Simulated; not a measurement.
All-electron atom: the tin ion Sn4+ in [Kr] 4d9.5 5d0.5 (fractional occupations, a model configuration).

All-electron calculation, Dirac Kohn-Sham, AM05, spin-unpolarised, spherical densities, finite nucleus; open shells fill j = l - 1/2 first; Fermi nuclear charge, rms radius 4.6519 fm. Program: a radial shooting solver on a logarithmic mesh with Libxc functionals.

Energy parts (hartree):
| part | energy |
|---|---|
| total | -6169.48464 |
| kinetic | 6494.65953 |
| electron-nucleus | -14900.54036 |
| Hartree | 2395.05190 |
| exchange-correlation | -158.65571 |

Orbitals (lengths in bohr, moments of r in powers of bohr; <r^-3> diverges for s and p1/2):
| orbital | occ. | eigenvalue (hartree) | <r> | <r^-3> | <r^2> | <1/r> | small-component weight |
|---|---|---|---|---|---|---|---|
| 1s1/2 | 2 | -1066.115 | 0.02908 | - | 0.001144 | 53.04 | 3.37e-02 |
| 2s1/2 | 2 | -162.4440 | 0.1252 | - | 0.01854 | 12.30 | 7.13e-03 |
| 2p1/2 | 2 | -151.9091 | 0.1059 | - | 0.01377 | 12.29 | 7.15e-03 |
| 2p3/2 | 4 | -143.4475 | 0.1112 | 4296 | 0.01508 | 11.44 | 6.83e-03 |
| 3s1/2 | 2 | -32.76228 | 0.3395 | - | 0.1319 | 4.346 | 2.06e-03 |
| 3p1/2 | 2 | -28.47978 | 0.3301 | - | 0.1267 | 4.257 | 2.01e-03 |
| 3p3/2 | 4 | -26.93401 | 0.3414 | 799.8 | 0.1353 | 4.050 | 1.92e-03 |
| 3d3/2 | 4 | -19.34844 | 0.3126 | 125.8 | 0.1161 | 3.898 | 1.80e-03 |
| 3d5/2 | 6 | -19.02897 | 0.3162 | 117.4 | 0.1186 | 3.845 | 1.78e-03 |
| 4s1/2 | 2 | -6.65315 | 0.8159 | - | 0.7532 | 1.714 | 5.62e-04 |
| 4p1/2 | 2 | -5.22193 | 0.8603 | - | 0.8447 | 1.600 | 5.03e-04 |
| 4p3/2 | 4 | -4.93870 | 0.8891 | 146.6 | 0.9019 | 1.533 | 4.76e-04 |
| 4d3/2 | 4 | -2.67576 | 1.048 | 16.51 | 1.286 | 1.267 | 3.42e-04 |
| 4d5/2 | 5.5 | -2.63477 | 1.059 | 15.27 | 1.314 | 1.251 | 3.35e-04 |
| 5s1/2 | 0 | -1.78498 | 2.000 | - | 4.477 | 0.6556 | 1.16e-04 |
| 5p1/2 | 0 | -1.43141 | 2.254 | - | 5.701 | 0.5769 | 9.30e-05 |
| 5p3/2 | 0 | -1.39053 | 2.318 | 21.34 | 6.021 | 0.5591 | 8.90e-05 |
| 5d3/2 | 0.5 | -0.90849 | 3.057 | 2.067 | 10.49 | 0.4222 | 5.65e-05 |
| 5d5/2 | 0 | -0.90334 | 3.076 | 1.939 | 10.63 | 0.4196 | 5.61e-05 |

The highest occupied level is 5d3/2 at -24.721 eV. The configuration is held as typed, so some empty levels lie below it. The density falls to 0.001 e/bohr^3 at r = 3.58 bohr. The electron density at the nucleus is 1.905e+05 e/bohr^3.

Time and hardware: the run behind this took 0.12 s of wall time on one thread (processor not recorded).
